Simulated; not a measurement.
# CHAlBCu: where a starting geometry ends

The starting geometry of this gas-phase singlet was optimised with GFN2-xTB.

```xyz
5

C     0.2356    0.0875   -0.2841
Al   -0.1999    0.1615    1.7288
B    -0.3474   -1.1600   -0.3005
Cu   -1.1491   -2.1693    1.1031
H     0.7314    0.8614   -0.8541
```

Problem. Predict what it relaxes into with PBE0-D3(BJ)/def2-SVP.

Solution. A new bond forms, giving a structure given below by its coordinates. Contacts that close: Al2–B3 (2.43 → 2.22 Å).

The energy falls by 0.19 eV over 10 steps:

| step | E − E(last) (eV) |
| --- | --- |
| 1 | 0.191 |
| 2 | 0.088 |
| 3 | 0.042 |
| 4 | 0.007 |
| 5 | 0.002 |
| 6 | 0.001 |
| 7 | 0.000 |
| 8 | 0.000 |
| 9 | 0.000 |
| 10 | 0.000 |

Final geometry (Å):

```xyz
5

C     0.2554    0.0727   -0.4017
Al   -0.1761    0.1779    1.6597
B    -0.3583   -1.1074   -0.1471
Cu   -1.2100   -2.2948    1.1118
H     0.7596    0.9327   -0.8294
```

Frequencies at the end are all real (lowest 80 cm⁻¹). Run with an electronic-structure code, 85 s on 1 thread of AMD EPYC (Zen 3), with other jobs on the host.
